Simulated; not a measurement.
The same redistribution along the group B, Al, In.

Calculated with an electronic-structure code (gas phase, PBE0-D4/def2-TZVP geometries, no zero-point term in ΔE). CCSD(T)/CBS is the MP2 limit (def2-TZVPP, def2-QZVPP) plus CCSD(T) − MP2 in def2-TZVPP, frozen cores. Elements past krypton have def2 core potentials. For In outer-core shells are correlated without core-valence functions, which leaves a few kJ/mol of doubt a bond. One conformer a species, not always the lowest.

**Question.** Order these by ΔE at CCSD(T)/CBS, lowest first. (Estimate.)
A. `BN=C=O` + `N[SiH2]S[SiH](N)Cl` → `O=C=NBCl` + `N[SiH2]S[SiH2]N`
B. `O=C=[N][InH2]` + `N[SiH2]S[SiH](N)Cl` → `O=C=[N][InH][Cl]` + `N[SiH2]S[SiH2]N`
C. `O=C=[N][AlH2]` + `N[SiH2]S[SiH](N)Cl` → `O=C=[N][AlH][Cl]` + `N[SiH2]S[SiH2]N`

**Answer.** C (-0.60 eV), B (-0.10 eV), A (+0.17 eV).

Largest T1 diagnostic: 0.017, for `BN=C=O`.

Wall-clock times of runs on species here: PBE0-D4/def2-TZVP vibrational analysis (6 runs), 26 s to 1.8 min each. They ran on 2 to 4 threads of AMD EPYC 7R13 or Intel Xeon 6975P-C (where recorded). Some shared hosts; development build.
